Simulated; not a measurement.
Someone proposes this structure and relaxes it. [Al(Me)(OiPr)]+ (intended: SMILES [CH3][Al+][O]C(C)C), positions of Al1 and O6 exchanged.

```xyz
16

Al    -0.3393     0.2732     0.0673
C     -0.0613     1.3618     3.4550
H     -0.3639     0.5433     4.1192
H     -0.7218     2.2239     3.6078
H      0.9755     1.6482     3.6689
O     -0.1934     0.7513     1.5922
C     -0.3877    -0.2436    -1.2900
C     -0.4463    -1.7562    -1.2116
C      0.8322     0.2645    -2.0322
H     -1.3039     0.1567    -1.7325
H      0.4723    -2.1467    -0.7764
H     -0.5662    -2.1722    -2.2088
H     -1.2910    -2.0717    -0.6016
H      0.8841     1.3505    -1.9790
H      1.7391    -0.1555    -1.6012
H      0.7715    -0.0273    -3.0772
```
Charge +1, spin multiplicity 1.

Task: Where does a relaxation with PBE0/def2-TZVP, restricted take it?

Result: After 12 energy evaluations the energy has fallen by 136.8 kcal/mol and the exchanged atoms stay in their new places: the bond lengths adjust to give the isomer [Al(OMe)(iPr)]+, not the intended structure. Against the start: Newly counted as bonds: C2–O6 (1.96 → 1.41 Å). The end point (C1): very flat minimum (lowest mode 5 cm⁻¹; its symmetry is not resolved).

Final geometry:
```xyz
16

Al    -0.2641     0.3845     0.5591
C     -0.0935     1.3774     3.4043
H     -0.3915     0.5778     4.0818
H     -0.7624     2.2292     3.5233
H      0.9306     1.6804     3.6202
O     -0.1684     0.9096     2.0714
C     -0.3409    -0.2796    -1.2787
C     -0.4545    -1.8051    -1.2925
C      0.8429     0.2496    -2.0902
H     -1.2721     0.1617    -1.6563
H      0.4383    -2.2905    -0.8929
H     -0.5586    -2.1281    -2.3328
H     -1.3257    -2.1772    -0.7497
H      0.8950     1.3399    -2.1151
H      1.7983    -0.1365    -1.7291
H      0.7264    -0.0929    -3.1229
```

Another start of this set ends 10.7 kcal/mol lower at this level (the intended structure, SMILES [CH3][Al+][O]C(C)C; C1). Bonds are judged by distance (1.2 times the sum of covalent radii, 1.32 for bridging hydrogen, 1.5 where pieces are held stiffly; atoms across a flat four-ring of two O, N, S or halogen bridges, and doubly bridged s-block atoms, are not joined).

The first relaxation and Hessian took around 18 core-minutes (rough).
